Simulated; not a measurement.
Relaxation of MnCl tetraethynylporphyrin (C28H12ClMnN4) with UKS PBE-D4/def2-SVP.

```sh
$ dft run in.yaml --threads 4 --pin off --events-out ev --progress --plain --max-ram 66560MiB --backend cuda --devices 0, --max-vram 37GiB
```

```yaml
crystal:
  periodic: [false, false, false]
  atoms:
    - {symbol: C, position_ang: [3.399300, 5.118300, -0.072600]}
    - {symbol: C, position_ang: [2.706200, 4.136500, -0.057100]}
    - {symbol: C, position_ang: [1.925900, 2.917900, -0.065700]}
    - {symbol: C, position_ang: [2.621300, 1.706200, -0.071600]}
    - {symbol: C, position_ang: [4.013100, 1.518600, -0.063900]}
    - {symbol: C, position_ang: [4.292600, 0.163600, -0.074600]}
    - {symbol: C, position_ang: [3.081400, -0.548500, -0.060100]}
    - {symbol: N, position_ang: [2.037700, 0.416000, -0.064400]}
    - {symbol: C, position_ang: [2.900100, -1.921300, -0.047900]}
    - {symbol: C, position_ang: [4.102600, -2.747200, -0.083500]}
    - {symbol: C, position_ang: [5.132900, -3.394700, -0.057700]}
    - {symbol: C, position_ang: [1.703700, -2.624700, -0.065600]}
    - {symbol: C, position_ang: [1.524800, -4.007700, -0.079800]}
    - {symbol: C, position_ang: [0.154000, -4.291200, -0.050500]}
    - {symbol: C, position_ang: [-0.547200, -3.090900, -0.074100]}
    - {symbol: N, position_ang: [0.422400, -2.038100, -0.055200]}
    - {symbol: C, position_ang: [-1.947800, -2.898900, -0.058100]}
    - {symbol: C, position_ang: [-2.744800, -4.117000, -0.056300]}
    - {symbol: C, position_ang: [-3.396500, -5.113500, -0.044700]}
    - {symbol: C, position_ang: [-2.624100, -1.699200, -0.076200]}
    - {symbol: C, position_ang: [-4.009900, -1.528500, -0.070300]}
    - {symbol: C, position_ang: [-4.294700, -0.151700, -0.079100]}
    - {symbol: C, position_ang: [-3.095400, 0.515200, -0.056500]}
    - {symbol: N, position_ang: [-2.035000, -0.397600, -0.068600]}
    - {symbol: C, position_ang: [-2.917600, 1.933900, -0.069200]}
    - {symbol: C, position_ang: [-4.131600, 2.721100, -0.050800]}
    - {symbol: C, position_ang: [-5.120900, 3.400100, -0.071200]}
    - {symbol: C, position_ang: [-1.703300, 2.635800, -0.069500]}
    - {symbol: C, position_ang: [-1.534100, 4.015100, -0.077500]}
    - {symbol: C, position_ang: [-0.156300, 4.304900, -0.076800]}
    - {symbol: C, position_ang: [0.553800, 3.073500, -0.066900]}
    - {symbol: N, position_ang: [-0.421100, 2.033600, -0.068000]}
    - {symbol: H, position_ang: [3.978000, 5.998300, -0.075300]}
    - {symbol: H, position_ang: [4.761500, 2.287800, -0.071100]}
    - {symbol: H, position_ang: [5.294000, -0.255100, -0.062000]}
    - {symbol: H, position_ang: [6.031200, -3.977100, -0.073000]}
    - {symbol: H, position_ang: [2.328600, -4.773500, -0.058800]}
    - {symbol: H, position_ang: [-0.282200, -5.282800, -0.088200]}
    - {symbol: H, position_ang: [-3.973400, -6.006900, -0.078200]}
    - {symbol: H, position_ang: [-4.752900, -2.295800, -0.068000]}
    - {symbol: H, position_ang: [-5.297400, 0.263700, -0.070100]}
    - {symbol: H, position_ang: [-5.999400, 3.988300, -0.075100]}
    - {symbol: H, position_ang: [-2.315300, 4.757700, -0.082000]}
    - {symbol: H, position_ang: [0.266700, 5.285400, -0.061600]}
    - {symbol: Mn, position_ang: [0.013200, -0.008100, 0.387000]}
    - {symbol: Cl, position_ang: [-0.004400, 0.020800, 2.631000]}
basis:
  gaussian: {orbitals: def2-SVP, fitting: {mean_field: def2-universal-jkfit}}
magnetization: {spin_polarized: true, initial_magnetization: 4}
hamiltonian: {xc: pbe, dispersion: d4}
scf: {lower_state_search: "off"}
output: {orbitals: {seedname: orbitals}}
relax: {f_tol: 0.03, max_steps: 70}
```

Run time 65 s (4 threads of AMD EPYC 7R13 on a shared host and a share (37 GiB) of an NVIDIA H100 80GB HBM3).

Positions (Å) and forces (eV/Å) at steps 1, 2, 3, 4, 5 of 7:

```xyz
46
step=1 energy=-78944.4242 eV
C     3.399    5.118   -0.073    0.716    1.137    0.009
C     2.706    4.136   -0.057   -1.472   -2.620   -0.044
C     1.926    2.918   -0.066    1.264    1.149    0.051
C     2.621    1.706   -0.072   -1.061   -2.832    0.189
C     4.013    1.519   -0.064    1.225   -0.733   -0.153
C     4.293    0.164   -0.075    1.105    1.006    0.119
C     3.081   -0.548   -0.060   -2.152    2.500    0.067
N     2.038    0.416   -0.064   -0.552   -0.106    0.232
C     2.900   -1.921   -0.048    1.985   -1.479   -0.275
C     4.103   -2.747   -0.084   -1.267    1.152    0.241
C     5.133   -3.395   -0.058    0.343   -0.268   -0.096
C     1.704   -2.625   -0.066   -3.086    1.349    0.174
C     1.525   -4.008   -0.080   -0.388   -2.586    0.229
C     0.154   -4.291   -0.051    1.719   -1.296   -0.393
C    -0.547   -3.091   -0.074    1.426    3.005    0.414
N     0.422   -2.038   -0.055   -0.604    0.383    0.079
C    -1.948   -2.899   -0.058    0.212   -2.280   -0.141
C    -2.745   -4.117   -0.056    2.436    3.836    0.039
C    -3.397   -5.114   -0.045   -1.681   -2.603   -0.055
C    -2.624   -1.699   -0.076    1.113    3.229    0.232
C    -4.010   -1.528   -0.070   -1.522    1.729   -0.121
C    -4.295   -0.152   -0.079   -1.879   -2.658    0.138
C    -3.095    0.515   -0.057    3.462    0.653   -0.134
N    -2.035   -0.398   -0.069    0.322   -0.639    0.246
C    -2.918    1.934   -0.069   -1.353   -0.007    0.219
C    -4.132    2.721   -0.051    2.880   -1.777   -0.102
C    -5.121    3.400   -0.071   -1.509    0.988    0.013
C    -1.703    2.636   -0.070    2.252   -2.151    0.048
C    -1.534    4.015   -0.077    1.819    2.086   -0.025
C    -0.156    4.305   -0.077   -2.023   -0.343    0.045
C     0.554    3.074   -0.067   -3.280   -1.582    0.040
N    -0.421    2.034   -0.068    0.489   -0.235    0.252
H     3.978    5.998   -0.075    0.652    0.946   -0.004
H     4.761    2.288   -0.071    0.466    0.727   -0.012
H     5.294   -0.255   -0.062    0.272   -0.305   -0.052
H     6.031   -3.977   -0.073    0.343   -0.230    0.017
H     2.329   -4.774   -0.059   -0.268    0.409   -0.098
H    -0.282   -5.283   -0.088   -0.228   -0.368    0.061
H    -3.973   -6.007   -0.078   -0.372   -0.563    0.038
H    -4.753   -2.296   -0.068   -0.593   -0.874   -0.033
H    -5.297    0.264   -0.070   -0.233    0.327   -0.046
H    -5.999    3.988   -0.075   -0.803    0.539   -0.003
H    -2.315    4.758   -0.082   -0.561    0.356   -0.023
H     0.267    5.285   -0.062    0.524    0.902   -0.053
Mn    0.013   -0.008    0.387   -0.143    0.128   -1.420
Cl   -0.004    0.021    2.631    0.004   -0.004    0.090
46
step=2 energy=-78945.6960 eV
C     3.409    5.091   -0.057   -0.182   -0.115    0.027
C     2.698    4.093   -0.038   -0.065   -0.347   -0.022
C     1.908    2.891   -0.038    0.661    0.757    0.010
C     2.601    1.666   -0.045   -0.728   -1.051   -0.233
C     4.020    1.518   -0.082    0.522   -0.181    0.129
C     4.295    0.172   -0.069    0.478    0.328   -0.094
C     3.047   -0.517   -0.055   -1.201    0.860   -0.086
N     1.997    0.408   -0.072    0.357    0.038    0.257
C     2.878   -1.907   -0.056    1.070   -0.922   -0.003
C     4.077   -2.711   -0.053   -0.330    0.374    0.139
C     5.117   -3.358   -0.009   -0.061   -0.021   -0.104
C     1.658   -2.606   -0.054   -1.084    0.945   -0.112
C     1.515   -4.020   -0.069   -0.152   -0.965   -0.168
C     0.162   -4.299   -0.091    0.637   -0.484    0.235
C    -0.524   -3.057   -0.039    0.477    1.566   -0.395
N     0.403   -2.000   -0.076   -0.170   -0.496    0.379
C    -1.926   -2.887   -0.037   -0.123   -1.242    0.023
C    -2.715   -4.093   -0.036    0.169    0.370    0.053
C    -3.385   -5.119   -0.026    0.094    0.123   -0.077
C    -2.610   -1.668   -0.042    0.783    1.321   -0.267
C    -4.024   -1.522   -0.078   -0.702    0.668    0.178
C    -4.297   -0.164   -0.052   -0.760   -1.121   -0.140
C    -3.054    0.504   -0.044    1.484    0.531    0.010
N    -2.003   -0.400   -0.067   -0.259   -0.532    0.250
C    -2.891    1.917   -0.033   -0.858    0.058   -0.033
C    -4.092    2.705   -0.033    0.275   -0.085   -0.038
C    -5.102    3.400   -0.061    0.154   -0.150    0.043
C    -1.666    2.609   -0.044    0.855   -1.119   -0.125
C    -1.524    4.021   -0.069    0.556    0.863    0.019
C    -0.171    4.302   -0.069   -0.656   -0.008    0.035
C     0.516    3.044   -0.043   -1.004   -0.904   -0.167
N    -0.411    1.996   -0.067    0.101    0.456    0.252
H     4.005    5.985   -0.063    0.148    0.183   -0.002
H     4.760    2.319   -0.110   -0.039    0.241    0.023
H     5.293   -0.276   -0.090   -0.052   -0.187    0.012
H     6.025   -3.943   -0.006    0.063   -0.040    0.027
H     2.328   -4.761   -0.098   -0.039    0.254    0.028
H    -0.294   -5.292   -0.125   -0.151   -0.007    0.026
H    -3.969   -6.024   -0.056   -0.090   -0.128    0.039
H    -4.765   -2.319   -0.109    0.007   -0.277    0.024
H    -5.295    0.281   -0.064    0.039    0.230    0.005
H    -5.996    3.999   -0.071   -0.167    0.116   -0.003
H    -2.329    4.758   -0.092   -0.209   -0.049    0.013
H     0.281    5.292   -0.093    0.233    0.101    0.015
Mn    0.002   -0.005    0.241   -0.088    0.063   -0.389
Cl   -0.011    0.020    2.492    0.009   -0.014    0.207
46
step=3 energy=-78945.8972 eV
C     3.403    5.070   -0.061   -0.101    0.003    0.023
C     2.692    4.068   -0.054    0.135    0.077   -0.063
C     1.901    2.878   -0.062    0.148    0.245    0.026
C     2.581    1.641   -0.065   -0.230    0.146    0.288
C     4.016    1.517   -0.059    0.105   -0.019   -0.191
C     4.290    0.173   -0.082    0.097    0.079    0.075
C     3.019   -0.503   -0.060   -0.266   -0.147    0.038
N     1.975    0.402   -0.042    0.334    0.034   -0.234
C     2.874   -1.905   -0.064    0.248   -0.292    0.028
C     4.066   -2.694   -0.056    0.039    0.041    0.052
C     5.105   -3.345   -0.017   -0.037   -0.037   -0.089
C     1.635   -2.587   -0.063    0.155    0.387    0.019
C     1.512   -4.019   -0.091   -0.134   -0.102    0.152
C     0.168   -4.295   -0.056    0.069   -0.036   -0.287
C    -0.509   -3.024   -0.075   -0.136    0.266    0.429
N     0.395   -1.979   -0.039    0.058   -0.427   -0.330
C    -1.913   -2.880   -0.074   -0.154   -0.304    0.031
C    -2.698   -4.073   -0.060   -0.135   -0.159    0.001
C    -3.372   -5.100   -0.039    0.084    0.115   -0.072
C    -2.592   -1.644   -0.070    0.262    0.003    0.340
C    -4.025   -1.515   -0.048   -0.137    0.042   -0.268
C    -4.295   -0.169   -0.074   -0.137   -0.206    0.126
C    -3.024    0.503   -0.054    0.148    0.311    0.003
N    -1.984   -0.401   -0.044   -0.261   -0.188   -0.244
C    -2.884    1.909   -0.054   -0.246    0.039    0.045
C    -4.074    2.696   -0.046   -0.149    0.160   -0.087
C    -5.088    3.390   -0.062    0.060   -0.083    0.036
C    -1.647    2.585   -0.058   -0.092   -0.223    0.172
C    -1.519    4.019   -0.064   -0.114    0.124   -0.045
C    -0.178    4.291   -0.063    0.091    0.134   -0.098
C     0.496    3.018   -0.062    0.277   -0.141    0.184
N    -0.407    1.977   -0.042   -0.085    0.287   -0.236
H     4.006    5.971   -0.057   -0.053   -0.117    0.000
H     4.738    2.345   -0.065   -0.185   -0.009   -0.008
H     5.276   -0.305   -0.106   -0.131   -0.084    0.023
H     6.014   -3.933   -0.015   -0.042    0.035    0.028
H     2.339   -4.736   -0.118    0.089    0.093    0.028
H    -0.312   -5.281   -0.049   -0.069    0.132   -0.035
H    -3.963   -6.008   -0.052    0.042    0.076    0.037
H    -4.751   -2.340   -0.053    0.198    0.016   -0.008
H    -5.282    0.307   -0.096    0.126    0.115    0.027
H    -5.989    3.992   -0.062    0.095   -0.057    0.000
H    -2.346    4.740   -0.078   -0.019   -0.161    0.010
H     0.304    5.277   -0.080    0.057   -0.174    0.015
Mn   -0.005   -0.001    0.237   -0.006    0.005    0.003
Cl   -0.010    0.010    2.506    0.002   -0.002    0.056
46
step=4 energy=-78945.9503 eV
C     3.399    5.076   -0.056   -0.008    0.120    0.021
C     2.694    4.072   -0.048    0.046   -0.045   -0.031
C     1.905    2.884   -0.052    0.007    0.054    0.008
C     2.579    1.642   -0.056   -0.052    0.159   -0.047
C     4.015    1.517   -0.078    0.043   -0.066    0.051
C     4.288    0.172   -0.073    0.027    0.093   -0.025
C     3.016   -0.504   -0.060   -0.046   -0.137    0.030
N     1.976    0.402   -0.060    0.122    0.009   -0.018
C     2.880   -1.910   -0.056    0.028   -0.073   -0.044
C     4.069   -2.697   -0.049    0.036    0.037    0.079
C     5.106   -3.352   -0.016    0.004   -0.057   -0.076
C     1.637   -2.582   -0.062    0.172    0.122    0.065
C     1.513   -4.017   -0.075   -0.149   -0.023   -0.050
C     0.169   -4.292   -0.083    0.061    0.027    0.085
C    -0.509   -3.019   -0.055   -0.091   -0.002   -0.065
N     0.397   -1.979   -0.058    0.038   -0.167   -0.032
C    -1.914   -2.884   -0.049   -0.076   -0.053   -0.008
C    -2.701   -4.074   -0.046    0.004    0.014    0.035
C    -3.375   -5.098   -0.034   -0.046   -0.081   -0.060
C    -2.588   -1.643   -0.052    0.065   -0.093   -0.061
C    -4.023   -1.515   -0.071   -0.036    0.024    0.065
C    -4.294   -0.170   -0.062   -0.015   -0.090   -0.044
C    -3.021    0.505   -0.054   -0.056    0.096    0.035
N    -1.984   -0.403   -0.059   -0.111   -0.041   -0.004
C    -2.888    1.911   -0.051   -0.045    0.004    0.014
C    -4.078    2.697   -0.044    0.021    0.035   -0.047
C    -5.091    3.388   -0.056   -0.096    0.027    0.031
C    -1.647    2.582   -0.056   -0.086   -0.004   -0.001
C    -1.519    4.018   -0.070   -0.047    0.019    0.000
C    -0.176    4.289   -0.072    0.030    0.081    0.015
C     0.499    3.017   -0.057    0.211    0.003   -0.008
N    -0.406    1.979   -0.060   -0.064    0.087   -0.018
H     3.999    5.977   -0.052   -0.026   -0.076   -0.002
H     4.725    2.352   -0.089   -0.105   -0.007    0.001
H     5.267   -0.319   -0.082   -0.072   -0.048   -0.006
H     6.012   -3.943   -0.016   -0.021    0.023    0.024
H     2.348   -4.724   -0.082    0.063    0.045   -0.012
H    -0.322   -5.272   -0.094   -0.040    0.080   -0.001
H    -3.968   -6.004   -0.051    0.025    0.049    0.031
H    -4.736   -2.348   -0.083    0.118    0.015    0.006
H    -5.275    0.319   -0.068    0.078    0.064   -0.006
H    -5.992    3.988   -0.053    0.060   -0.032   -0.003
H    -2.353    4.728   -0.078   -0.007   -0.093   -0.003
H     0.318    5.269   -0.083    0.027   -0.103    0.002
Mn   -0.005    0.000    0.218    0.009    0.004    0.067
Cl   -0.007    0.008    2.492    0.001   -0.002    0.010
46
step=5 energy=-78945.9602 eV
C     3.396    5.085   -0.054   -0.064    0.019    0.018
C     2.696    4.077   -0.049    0.072   -0.010   -0.022
C     1.909    2.888   -0.054   -0.022    0.000    0.006
C     2.580    1.645   -0.058    0.002    0.029   -0.026
C     4.015    1.516   -0.074    0.030   -0.055    0.015
C     4.288    0.172   -0.074    0.017    0.066    0.009
C     3.017   -0.506   -0.059   -0.012   -0.020   -0.011
N     1.980    0.403   -0.064    0.007   -0.004    0.015
C     2.884   -1.912   -0.054   -0.020   -0.009   -0.031
C     4.073   -2.700   -0.046    0.039    0.032    0.068
C     5.107   -3.360   -0.018   -0.027   -0.031   -0.067
C     1.641   -2.581   -0.060    0.036    0.013   -0.017
C     1.513   -4.016   -0.077   -0.076   -0.034    0.011
C     0.169   -4.290   -0.077    0.055    0.004    0.018
C    -0.510   -3.019   -0.058    0.000   -0.017   -0.035
N     0.399   -1.982   -0.063    0.003   -0.014    0.023
C    -1.916   -2.888   -0.052   -0.022    0.002   -0.013
C    -2.703   -4.077   -0.047   -0.026   -0.046    0.036
C    -3.380   -5.101   -0.034    0.030    0.035   -0.053
C    -2.586   -1.645   -0.055    0.004   -0.014   -0.022
C    -4.021   -1.515   -0.068   -0.026    0.039    0.018
C    -4.293   -0.171   -0.066   -0.004   -0.056    0.005
C    -3.022    0.507   -0.055   -0.039   -0.011   -0.017
N    -1.985   -0.403   -0.062   -0.008    0.007    0.019
C    -2.891    1.913   -0.052    0.002   -0.011    0.013
C    -4.081    2.700   -0.045   -0.011    0.047   -0.036
C    -5.096    3.389   -0.054    0.004   -0.036    0.027
C    -1.648    2.582   -0.057    0.006    0.028   -0.024
C    -1.519    4.018   -0.071    0.028    0.015    0.013
C    -0.174    4.290   -0.072   -0.044    0.025    0.012
C     0.503    3.018   -0.058    0.032    0.007   -0.017
N    -0.406    1.982   -0.064   -0.017   -0.001    0.017
H     3.994    5.986   -0.048    0.009   -0.019   -0.003
H     4.717    2.356   -0.084   -0.032    0.013   -0.001
H     5.262   -0.327   -0.083   -0.020   -0.027   -0.002
H     6.011   -3.953   -0.017    0.002    0.009    0.022
H     2.353   -4.718   -0.088    0.026    0.021   -0.003
H    -0.330   -5.265   -0.089   -0.023    0.023    0.001
H    -3.973   -6.004   -0.046    0.000    0.008    0.025
H    -4.725   -2.354   -0.075    0.039   -0.009   -0.002
H    -5.269    0.326   -0.073    0.026    0.033   -0.002
H    -5.996    3.987   -0.049    0.011    0.000   -0.005
H    -2.358    4.721   -0.079   -0.013   -0.030   -0.001
H     0.326    5.264   -0.080    0.019   -0.027   -0.003
Mn   -0.004    0.000    0.219    0.007    0.006    0.031
Cl   -0.005    0.006    2.494    0.001   -0.002   -0.009
```

Single mean-field runs in def2-SVP are fitted with def2-universal-jkfit.
